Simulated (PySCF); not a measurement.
**Bonding in `CSc1c(Br)ncpc1C`**

C6H7BrNPS.
Numbering: `[CH3:1][S:2][c:3]1[c:4]([Br:5])[n:6][cH:7][p:8][c:9]1[CH3:10]` (hydrogens: H11, H12, H13 on C1; H14 on C7; H15, H16, H17 on C10)

Structure used (PBE0-D3(BJ)/def2-SVP), in Å, numbered top down from 1:
```
atom  x, y, z in Å
C1    -2.634    0.111    0.092
S2    -1.317    0.817    1.116
C3     0.091   -0.099    0.520
C4     0.297   -1.449    0.893
Br5   -0.961   -2.301    2.035
N6     1.296   -2.218    0.536
C7     2.278   -1.784   -0.240
P8     2.480   -0.197   -0.921
C9     1.029    0.563   -0.288
C10    0.827    2.001   -0.674
H11   -2.759   -0.962    0.293
H12   -2.440    0.283   -0.976
H13   -3.554    0.639    0.380
H14    3.055   -2.529   -0.463
H15   -0.148    2.141   -1.165
H16    0.822    2.651    0.215
H17    1.623    2.344   -1.352
```

Bond orders from the PBE0/pcSseg-1 density (PySCF). Isolated species at its PBE0-D3(BJ)/def2-SVP geometry (one conformer only). The calculation is non-relativistic, for bromine too.

(1) Where do the orders between heavy atoms depart from those drawn in the SMILES?

(2) Set the Mayer orders of the bonds between heavy atoms beside their lengths.

## Answers

(1) The largest departure is 0.335, at C3–C4 (drawn aromatic, 1.165), counting aromatic bonds as 1.5. Drawn single, order above 1.12: S2–C3 (1.151). The bonds drawn aromatic range from 1.17 to 1.53.

(2) 
```csv
bond,drawn as,length (Å),Mayer order
C1–S2,single,1.811,0.971
S2–C3,single,1.782,1.151
C3–C4,aromatic,1.416,1.165
C4–Br5,single,1.901,1.080
C4–N6,aromatic,1.310,1.532
N6–C7,aromatic,1.324,1.443
C7–P8,aromatic,1.739,1.314
P8–C9,aromatic,1.757,1.273
C9–C10,single,1.502,1.095
C9–C3,aromatic,1.404,1.369
```

Bonds between the same two heavy elements. C–S: lowest C1–S2 (0.971, 1.811 Å), highest S2–C3 (1.151, 1.782 Å). C–C: lowest C9–C10 (1.095, 1.502 Å), highest C9–C3 (1.369, 1.404 Å). C–N: lowest N6–C7 (1.443, 1.324 Å), highest C4–N6 (1.532, 1.310 Å). C–P: lowest P8–C9 (1.273, 1.757 Å), highest C7–P8 (1.314, 1.739 Å).

And the bonds to hydrogen?

C–H: 0.94 to 0.96 (7 bonds).

Sum the orders of all bonds at each heavy atom with more than one neighbour and set the sums beside the valence in the SMILES.

C1 3.813 (drawn 4), S2 2.122 (drawn 2), C3 3.685 (drawn 4), C4 3.777 (drawn 4), N6 2.975 (drawn 3), C7 3.700 (drawn 4), P8 2.587 (drawn 3), C9 3.737 (drawn 4), C10 3.909 (drawn 4). Orders between atoms that aren't bonded are not in these sums.

Mayer orders depend on the basis set.

Run time: the PBE0/pcSseg-1 NMR shielding run behind this (17 atoms in its input) took 1.9 min of wall time on one thread of Arm Neoverse N1, with a peak memory of 1.1 GiB. The host was shared with other jobs.
